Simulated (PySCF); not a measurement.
Ta, quartet (core potentials on Ta).

Here is a job for PySCF.
```python
from pyscf import gto, scf, dft

mol = gto.M(
    atom='''
Ta    0.000000    0.000000    0.000000
''',
    basis='def2-svpd',
    ecp={'Ta': 'def2-svpd'},
    charge=0,
    spin=3,
    verbose=4,
)

mf = dft.UKS(mol)
mf.xc = 'pbe'
mf = mf.density_fit(auxbasis='def2-universal-jkfit')
mf.kernel()
```

Q: What is the computed total energy (DF-PBE/def2-SVPD)?

A: -56.8525 Eh

Q: Estimate the number of basis functions that DF-PBE/def2-SVPD returns for this input.

A: 35

Q: Estimate the HOMO energy that DF-PBE/def2-SVPD returns for this input.

A: -4.40 eV

Q: Estimate the <S^2> that DF-PBE/def2-SVPD returns for this input.

A: 3.756

These values belong to the state on which the SCF converged, which isn't shown to be the lowest.
